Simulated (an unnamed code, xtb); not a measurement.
One start relaxed at several levels (xtb for GFN2-xTB, else the unnamed code in def2-TZVPD; the unnamed code runs restricted): H6NSi2 (charge -1), drawn as [NH-][SiH2][SiH3].

```xyz
9

Si    -0.5052    -0.5116     0.6898
Si     0.0366     0.8866    -0.9656
N      0.7581    -1.7682     0.8470
H     -1.7955    -1.1487     0.3881
H     -0.6104     0.2392     1.9497
H      1.3287     1.5204    -0.6645
H      0.1399     0.1348    -2.2251
H     -1.0015     1.9201    -1.0925
H      1.6492    -1.2725     1.0729
```
Charge -1, spin multiplicity 1.

Bonds are judged by distance (1.2 times the sum of covalent radii, 1.32 for bridging hydrogen, 1.5 where pieces are held stiffly; atoms across a flat four-ring of two O, N, S or halogen bridges, and doubly bridged s-block atoms, are not joined).

```csv
level,first stationary point,lowering from it (kcal/mol),final structure,point group,N–Si bonds (Å),Si–Si bonds (Å),N–H bonds (Å),lowest mode (cm⁻¹),"rough cost (core-s, shared machine)"
GFN2-xTB,minimum,0.0,same bonds,C1,1.648,2.315,1.017,49,-
PBE,minimum,0.0,same bonds,C1,1.671,2.418,1.026,111,200
PBE0,minimum,0.0,same bonds,C1,(withheld),(withheld),(withheld),(withheld),300
```

Task: Estimate the withheld PBE0 entries.

Result: 
- PBE0, N–Si bonds (Å): 1.653
- PBE0, Si–Si bonds (Å): 2.403
- PBE0, N–H bonds (Å): 1.015
- PBE0, lowest mode (cm⁻¹): 114

GFN2-xTB: Another start of this set ends 39.3 kcal/mol lower at this level (bonds 6 H–Si, 2 N–Si; C2v).
PBE: Another start of this set ends 22.9 kcal/mol lower at this level (bonds 6 H–Si, 2 N–Si; Cs).
PBE0: Another start of this set ends 26.5 kcal/mol lower at this level (bonds 6 H–Si, 2 N–Si; Cs).
